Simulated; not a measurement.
input.yaml

```yaml
crystal:
  periodic: [false, false, false]
  atoms:
    - { symbol: Ge, position_ang: [0.0, 0.0, 0.0] }
    - { symbol: O, position_ang: [0.0, 0.0, 2.12] }
    - { symbol: H, position_ang: [-0.9095, -0.2814, 2.4571] }
    - { symbol: O, position_ang: [1.6691, 0.0, -0.5894] }
    - { symbol: H, position_ang: [1.9855, -0.9521, -0.7061] }
    - { symbol: O, position_ang: [-0.8337, 1.4443, -0.5894] }
    - { symbol: H, position_ang: [-1.7915, 1.2136, -0.8118] }
    - { symbol: O, position_ang: [-0.8337, -1.4443, -0.5894] }
    - { symbol: H, position_ang: [-1.2883, -1.91, 0.183] }
    - { symbol: Br, position_ang: [1.416, 2.1354, 0.8514] }
    - { symbol: H, position_ang: [0.6903, 1.0411, 2.0012] }
basis:
  gaussian: { orbitals: def2-SVP }
hamiltonian:
  xc: pbe
relax:
  f_tol: 0.15
  max_steps: 25
  restrain:
    - { distance: [0, 9], at: 3.6, k: 30.0 }
    - { distance: [10, 1], at: 2.21, k: 30.0 }
    - { distance: [0, 1], at: 1.77, k: 30.0 }
    - { distance: [10, 9], at: 1.55, k: 30.0 }
```

Run as:

```bash
$ dft run input.yaml --threads 4 --pin off --max-ram 5120MiB --backend cpu --events-out ev --progress --plain --runs-dir out
```

Hardware: 4 threads of Arm Neoverse V1, on a shared host.

**Question.** Roughly how long does this run take, and how much memory?

**Answer.** 20 s, with a peak of 0.23 GiB, for 10 ionic steps.
